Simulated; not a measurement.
Reactions of BGeH6NS (`NB[S][GeH3]`).

Gas-phase electronic energies from the program, PBE0-D4/def2-TZVP geometries. CBS: MP2 limit from def2 TZ/QZ plus the TZ coupled-cluster correction, frozen cores. This one scheme is used for every species. For Ge outer-core shells are correlated without core-valence functions, which leaves a few kJ/mol of doubt a bond. Scalar relativity is left out up to krypton. One conformer a species, not always the lowest.

(1) Order these by ΔE at CCSD(T)/CBS, lowest first. (An estimate is asked.)
A. `NB[S][GeH3]` + `CBN` → `CBNBN` + `[SH][GeH3]`
B. `NB[S][GeH3]` + `F[CH2][GeH3]` → `F[CH2][GeH2][GeH3]` + `NBS`
C. `NB[S][GeH3]` + HCl → `NBCl` + `[SH][GeH3]`
D. `NB[S][GeH3]` + H₂O → `NBO` + `[SH][GeH3]`
E. `NB[S][GeH3]` + `OPO` → `O[P](O)[GeH3]` + `NBS`
F. `NB[S][GeH3]` + `BSC` → `BS[CH2][GeH3]` + `NBS`

Largest T1 diagnostic: 0.014, for `BSC`.

Answers

(1) D (-10.5 kcal/mol), C (-5.0 kcal/mol), A (-1.8 kcal/mol), B (+2.7 kcal/mol), E (+10.1 kcal/mol), F (+13.9 kcal/mol).

Wall times of runs on species here: PBE0-D4/def2-TZVP vibrational analysis (13 runs), 0.8 to 87 s each. They ran on 2 to 4 threads of various AMD EPYC, Arm Neoverse and Intel Xeon processors (where recorded). Some shared hosts; development build.
